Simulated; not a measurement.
Reactions of `O[SiH2]C[SiH](O)F`.

Computed with an electronic-structure code on PBE0-D4/def2-TZVP structures; ΔE is electronic, products minus reactants. CCSD(T)/CBS adds triple-zeta CCSD(T) − MP2 to the extrapolated MP2 energy (def2 sets, frozen cores). This one scheme is used for every species, atoms too. DFT in def2-TZVPP. Open shells (•) are unrestricted, without spin–orbit coupling. Spin–orbit coupling would lower the free atoms: a little for F. Elements past krypton have def2 core potentials. For Ge, Te outer-core shells are correlated without core-valence functions, so the limit isn't a true one: a few kJ/mol of doubt a bond, and 10 to 20 or more in all where bonds break to atoms. Scalar relativity is left out up to krypton. One conformer a species, not always the lowest.

| reaction | CCSD(T)/CBS(def2) (kcal/mol) |
| --- | --- |
| `O[SiH2]C[SiH](O)F` + `CN[SiH2]O` → `CN([SiH2]O)[SiH](O)F` + `C[SiH2]O` | ? |
| `O[SiH2]C[SiH](O)F` → F• + `O[SiH]C[SiH2]O`• | 165.0 |
| `O[SiH2]C[SiH](O)F` + `C[S][GeH3]` → `O[SiH](F)[S][GeH3]` + `CC[SiH2]O` | -10.2 |
| `O[SiH2]C[SiH](O)F` + `B[SiH]([SiH3])Cl` → `O[SiH2][SiH]([SiH3])Cl` + `BC[SiH](O)F` | -1.3 |
| `O[SiH2]C[SiH](O)F` + `CNCO` → `OCN[SiH2]O` + `CC[SiH](O)F` | -15.2 |
| `O[SiH2]C[SiH](O)F` + `OC(F)Cl` → `O[C@@H](F)[Si@H](O)F` + `O[SiH2]CCl` | ? |
| `O[SiH2]C[SiH](O)F` → `OC[SiH2]O` + `F[SiH]` | 111.7 |
| `O[SiH2]C[SiH](O)F` + H₂Te → `O[SiH2]C[TeH]` + `O[SiH2]F` | 13.0 |
| `O[SiH2]C[SiH](O)F` → `[CH2][SiH](O)F`• + `O[SiH2]`• | ? |
| `O[SiH2]C[SiH](O)F` → `O[SiH](O)C[SiH2]F` | 1.3 |

(1) Fill in the missing values. (Best estimate.)

Largest T1 diagnostic: 0.015, for `F[SiH]`.

Answers

(1) Computed: `O[SiH2]C[SiH](O)F` + `CN[SiH2]O` → `CN([SiH2]O)[SiH](O)F` + `C[SiH2]O`: -11.9 kcal/mol; `O[SiH2]C[SiH](O)F` + `OC(F)Cl` → `O[C@@H](F)[Si@H](O)F` + `O[SiH2]CCl`: +19.7 kcal/mol; `O[SiH2]C[SiH](O)F` → `[CH2][SiH](O)F`• + `O[SiH2]`•: +99.4 kcal/mol.

Wall-clock times of runs on species here (3 to 15 atoms): PBE0-D4/def2-TZVPP single point (25 runs), 0.25 to 16 s each on 2 to 4 threads, plus one NVIDIA H100 GPU for 4 of the runs; PBE0-D4/def2-TZVP vibrational analysis (18 runs), 1.5 s to 3.1 min each on 2 to 4 threads. They ran on various AMD EPYC, Arm Neoverse and Intel Xeon processors (where recorded). Some hosts and some GPUs were shared with other jobs. The program was a development build.
